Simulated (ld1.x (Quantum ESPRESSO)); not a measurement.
# arsenic TM: all-electron and pseudo phase curves

arsenic (As), norm-conserving Troullier–Martins (Kleinman–Bylander form), made with ld1.x (Quantum ESPRESSO) 7.5 (LDA (PZ), scalar-relativistic). Core [Ar], reference 3d10 4s2 4p1 (charge +2). Waves: 4s (bound): rc 1.20 bohr; 4p (bound): rc 2.00 bohr; 3d (bound): rc 0.55 bohr. Local part: the d channel. Core correction: none.

The phase is arctan(r·u′/u) with u = r·R(r), unwrapped; energies in Ry, scanned from -7 to 5 Ry. A pole is an energy at which the radial function vanishes at the test radius. The pseudo phase is shifted by a multiple of π to meet the all-electron one at the reference energy, and phase errors are pseudo minus all-electron; the curves can meet again beyond the range given. Levels narrower than the energy grid can be missing from the lists of poles.

Question: For each channel, where are the poles, and over which energies does the pseudopotential scatter like the atom?

Answer:

```csv
channel,radius (bohr),reference energy (Ry),"poles, all-electron","poles, pseudo",unbroken range about the reference energy with phases within 0.05 rad,phase error 1 Ry above the reference energy (rad)
s,2.19,-2.48,-0.95,"-3.42, -0.88",-3.0 to 2.0,+0.007
p,2.19,-1.69,0.47,0.37,below 1.9,-0.004
d,2.19,-4.58,"-4.54, 2.95","-4.54, 2.96",the whole range,+0.000
```

A Bessel basis up to 400 Ry misses an occupied level by 0.07 Ry, so cutoffs were not judged. Note: ghost states, extra bound levels that the all-electron valence spectrum of the same l lacks: s at -888.8 eV, p at -543.6 eV, s at -45.4 eV (other channels not judged).

Phases in the d channel:

```json
{"E (Ry)": "-7.00", "all-electron": "1.377", "pseudo": "1.377"}
{"E (Ry)": "-6.74", "all-electron": "1.372", "pseudo": "1.372"}
{"E (Ry)": "-6.48", "all-electron": "1.366", "pseudo": "1.366"}
{"E (Ry)": "-6.22", "all-electron": "1.360", "pseudo": "1.360"}
{"E (Ry)": "-5.96", "all-electron": "1.353", "pseudo": "1.353"}
{"E (Ry)": "-5.70", "all-electron": "1.345", "pseudo": "1.345"}
{"E (Ry)": "-5.44", "all-electron": "1.334", "pseudo": "1.334"}
{"E (Ry)": "-5.18", "all-electron": "1.319", "pseudo": "1.319"}
{"E (Ry)": "-4.92", "all-electron": "1.289", "pseudo": "1.289"}
{"E (Ry)": "-4.66", "all-electron": "1.058", "pseudo": "1.060"}
{"E (Ry)": "-4.40", "all-electron": "-1.744", "pseudo": "-1.744"}
{"E (Ry)": "-4.14", "all-electron": "-1.797", "pseudo": "-1.797"}
{"E (Ry)": "-3.88", "all-electron": "-1.820", "pseudo": "-1.820"}
{"E (Ry)": "-3.62", "all-electron": "-1.839", "pseudo": "-1.839"}
{"E (Ry)": "-3.36", "all-electron": "-1.856", "pseudo": "-1.856"}
{"E (Ry)": "-3.10", "all-electron": "-1.875", "pseudo": "-1.875"}
{"E (Ry)": "-2.84", "all-electron": "-1.897", "pseudo": "-1.897"}
{"E (Ry)": "-2.58", "all-electron": "-1.921", "pseudo": "-1.921"}
{"E (Ry)": "-2.32", "all-electron": "-1.950", "pseudo": "-1.950"}
{"E (Ry)": "-2.06", "all-electron": "-1.986", "pseudo": "-1.986"}
{"E (Ry)": "-1.80", "all-electron": "-2.031", "pseudo": "-2.031"}
{"E (Ry)": "-1.54", "all-electron": "-2.090", "pseudo": "-2.090"}
{"E (Ry)": "-1.28", "all-electron": "-2.170", "pseudo": "-2.170"}
{"E (Ry)": "-1.02", "all-electron": "-2.283", "pseudo": "-2.282"}
{"E (Ry)": "-0.76", "all-electron": "-2.452", "pseudo": "-2.450"}
{"E (Ry)": "-0.50", "all-electron": "-2.711", "pseudo": "-2.709"}
{"E (Ry)": "-0.24", "all-electron": "-3.089", "pseudo": "-3.085"}
{"E (Ry)": "0.02", "all-electron": "-3.526", "pseudo": "-3.522"}
{"E (Ry)": "0.28", "all-electron": "-3.890", "pseudo": "-3.886"}
{"E (Ry)": "0.54", "all-electron": "-4.136", "pseudo": "-4.133"}
{"E (Ry)": "0.80", "all-electron": "-4.296", "pseudo": "-4.295"}
{"E (Ry)": "1.06", "all-electron": "-4.405", "pseudo": "-4.404"}
{"E (Ry)": "1.32", "all-electron": "-4.483", "pseudo": "-4.482"}
{"E (Ry)": "1.58", "all-electron": "-4.542", "pseudo": "-4.541"}
{"E (Ry)": "1.84", "all-electron": "-4.588", "pseudo": "-4.586"}
{"E (Ry)": "2.10", "all-electron": "-4.625", "pseudo": "-4.624"}
{"E (Ry)": "2.36", "all-electron": "-4.656", "pseudo": "-4.655"}
{"E (Ry)": "2.62", "all-electron": "-4.683", "pseudo": "-4.682"}
{"E (Ry)": "2.88", "all-electron": "-4.707", "pseudo": "-4.706"}
{"E (Ry)": "3.14", "all-electron": "-4.729", "pseudo": "-4.728"}
{"E (Ry)": "3.40", "all-electron": "-4.749", "pseudo": "-4.748"}
{"E (Ry)": "3.66", "all-electron": "-4.769", "pseudo": "-4.768"}
{"E (Ry)": "3.92", "all-electron": "-4.788", "pseudo": "-4.787"}
{"E (Ry)": "4.18", "all-electron": "-4.808", "pseudo": "-4.806"}
{"E (Ry)": "4.44", "all-electron": "-4.828", "pseudo": "-4.826"}
{"E (Ry)": "4.70", "all-electron": "-4.849", "pseudo": "-4.847"}
{"E (Ry)": "4.96", "all-electron": "-4.873", "pseudo": "-4.870"}
```

The run behind this took 2.1 s on one thread (processor not recorded).
